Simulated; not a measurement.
Species: Re III. Configuration: [Kr] 4d10 4f14 5s2 5p5.75 5d5 6p0.25 (fractional occupations, a model configuration).

Method: Dirac Kohn-Sham, SOGGA, spin-unpolarised, spherical densities, point nucleus; open shells are shared between the two j in proportion to 2j + 1; computed with a radial shooting solver on a logarithmic mesh with Libxc functionals.

Energy parts (Ry):
total: -33421.8468
kinetic: 37802.9146
electron-nucleus: -83536.9962
Hartree: 12966.0438
exchange-correlation: -653.8091

Orbitals (lengths in bohr, moments of r in powers of bohr; <r^-3> diverges for s and p1/2; r(max) is where P^2 peaks):
| orbital | occ. | eigenvalue (Ry) | r(max) | <r^-3> |
|---|---|---|---|---|
| 1s1/2 | 2 | -5259.240 | 0.01124 | - |
| 2s1/2 | 2 | -912.3334 | 0.06473 | - |
| 2p1/2 | 2 | -873.0147 | 0.04803 | - |
| 2p3/2 | 4 | -767.2448 | 0.05497 | 17100 |
| 3s1/2 | 2 | -212.2279 | 0.1823 | - |
| 3p1/2 | 2 | -194.6888 | 0.1705 | - |
| 3p3/2 | 4 | -171.7213 | 0.1848 | 3889 |
| 3d3/2 | 4 | -142.2770 | 0.1445 | 674.0 |
| 3d5/2 | 6 | -137.2908 | 0.1485 | 570.4 |
| 4s1/2 | 2 | -45.33944 | 0.4131 | - |
| 4p1/2 | 2 | -38.02648 | 0.4125 | - |
| 4p3/2 | 4 | -32.66259 | 0.4424 | 908.8 |
| 4d3/2 | 4 | -20.66093 | 0.4382 | 138.7 |
| 4d5/2 | 6 | -19.66989 | 0.4476 | 114.8 |
| 4f5/2 | 6 | -4.55818 | 0.4142 | 21.59 |
| 4f7/2 | 8 | -4.37335 | 0.4191 | 20.56 |
| 5s1/2 | 2 | -7.59177 | 0.9379 | - |
| 5p1/2 | 1.91667 | -5.37548 | 1.002 | - |
| 5p3/2 | 3.83333 | -4.56039 | 1.085 | 135.6 |
| 5d3/2 | 2 | -1.69717 | 1.373 | 10.88 |
| 5d5/2 | 3 | -1.62178 | 1.414 | 8.769 |
| 6s1/2 | 0 | -1.51102 | 2.373 | - |
| 6p1/2 | 0.0833333 | -1.07127 | 2.802 | - |
| 6p3/2 | 0.166667 | -0.98082 | 3.041 | 15.33 |
| 6d3/2 | 0 | -0.51048 | 4.740 | 1.217 |
| 6d5/2 | 0 | -0.50182 | 4.831 | 1.034 |

The highest occupied level is 6p3/2 at -13.345 eV. The configuration is held as typed, so some empty levels lie below it. Summed over all electrons, <r^2> = 44.45 bohr^2, which gives a Langevin (diamagnetic) susceptibility term of -35.2 x 10^-6 cm^3/mol. The density falls to 0.001 e/bohr^3 at r = 3.86 bohr.

Run on one thread of a shared host, so times are rough (Intel(R) Xeon(R) Platinum 8259CL CPU @ 2.50GHz): 0.33 s of CPU time, 0.33 s wall, 16 iterations on 2626 mesh points.
